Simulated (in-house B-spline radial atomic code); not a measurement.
Lv⁴⁺. Computed with a B-spline radial atomic code. Model: all-electron spherical atom, spin shells full or empty, radial basis limit, no spin-orbit coupling, Breit or QED, empty-state partial waves extrapolated as (l+1/2)^-4, RPA, G0W0 and static COHSEX of the highest shell as one setting changes (uncorrelated shells keep exact exchange).

Configuration taken from the isoelectronic series.

Empty levels are discrete states of a finite basis, so the steps are uneven.

Without the two-electron picture change, core correlation of heavy ions comes too large.

Given: element Lv; charge 4; filled core Rn; hamiltonian one-electron scalar X2C; mean-field start PBE; highest l of empty states 9; nuclear rms radius 6.1226 fm; lowest nl shells left uncorrelated 14; highest mean-field shell 7s; box radius 11.96 bohr.

Shell: 5f 7 7, 6d 5 5, 7s 1 1 (electrons up and down).

```json
{"highest empty level kept (hartree)": "8.33", "RPA correlation energy (hartree)": "-1.5814", "G0W0 level (eV)": "-62.652", "G0W0 minus most complete (meV)": "410.8", "COHSEX level (eV)": "-64.494", "linearised minus solved G0W0 (meV)": "0.8"}
{"highest empty level kept (hartree)": "16.67", "RPA correlation energy (hartree)": "?", "G0W0 level (eV)": "?", "G0W0 minus most complete (meV)": "?", "COHSEX level (eV)": "?", "linearised minus solved G0W0 (meV)": "?"}
{"highest empty level kept (hartree)": "29.17", "RPA correlation energy (hartree)": "-2.114", "G0W0 level (eV)": "-62.978", "G0W0 minus most complete (meV)": "84.3", "COHSEX level (eV)": "-65.303", "linearised minus solved G0W0 (meV)": "0.8"}
{"highest empty level kept (hartree)": "50", "RPA correlation energy (hartree)": "-2.2592", "G0W0 level (eV)": "-63.016", "G0W0 minus most complete (meV)": "46.6", "COHSEX level (eV)": "-65.411", "linearised minus solved G0W0 (meV)": "0.8"}
{"highest empty level kept (hartree)": "83.33", "RPA correlation energy (hartree)": "-2.3603", "G0W0 level (eV)": "-63.043", "G0W0 minus most complete (meV)": "19.7", "COHSEX level (eV)": "-65.492", "linearised minus solved G0W0 (meV)": "0.8"}
{"highest empty level kept (hartree)": "150", "RPA correlation energy (hartree)": "-2.4116", "G0W0 level (eV)": "-63.056", "G0W0 minus most complete (meV)": "6.4", "COHSEX level (eV)": "-65.533", "linearised minus solved G0W0 (meV)": "0.8"}
{"highest empty level kept (hartree)": "250", "RPA correlation energy (hartree)": "-2.4325", "G0W0 level (eV)": "-63.06", "G0W0 minus most complete (meV)": "2.4", "COHSEX level (eV)": "-65.547", "linearised minus solved G0W0 (meV)": "0.8"}
{"highest empty level kept (hartree)": "500", "RPA correlation energy (hartree)": "?", "G0W0 level (eV)": "?", "G0W0 minus most complete (meV)": "?", "COHSEX level (eV)": "?", "linearised minus solved G0W0 (meV)": "?"}
{"highest empty level kept (hartree)": "1000", "RPA correlation energy (hartree)": "-2.4427", "G0W0 level (eV)": "-63.062", "G0W0 minus most complete (meV)": "0.2", "COHSEX level (eV)": "-65.555", "linearised minus solved G0W0 (meV)": "0.8"}
{"highest empty level kept (hartree)": "2083.3", "RPA correlation energy (hartree)": "-2.4435", "G0W0 level (eV)": "-63.062", "G0W0 minus most complete (meV)": "0", "COHSEX level (eV)": "-65.556", "linearised minus solved G0W0 (meV)": "0.8"}
{"highest empty level kept (hartree)": "5000", "RPA correlation energy (hartree)": "-2.4437", "G0W0 level (eV)": "-63.062", "G0W0 minus most complete (meV)": "0", "COHSEX level (eV)": "-65.556", "linearised minus solved G0W0 (meV)": "0.8"}
{"highest empty level kept (hartree)": "16667", "RPA correlation energy (hartree)": "-2.4437", "G0W0 level (eV)": "-63.062", "G0W0 minus most complete (meV)": "0", "COHSEX level (eV)": "-65.556", "linearised minus solved G0W0 (meV)": "0.8"}
```

(1) What follows for highest empty level kept = 16.67?

(2) What follows for highest empty level kept = 500?

Answers

(1) RPA correlation energy -1.8792 hartree; G0W0 level -62.859 eV; G0W0 minus most complete 203.2 meV; COHSEX level -65 eV; linearised minus solved G0W0 0.8 meV.

(2) RPA correlation energy -2.4412 hartree; G0W0 level -63.062 eV; G0W0 minus most complete 0.6 meV; COHSEX level -65.553 eV; linearised minus solved G0W0 0.8 meV.

Cost: 12 timed runs behind this needed 1.2 to 1.8 s of wall time each (median 1.6 s), on one thread of Arm Neoverse V1. The hosts were shared, so the times are rough.
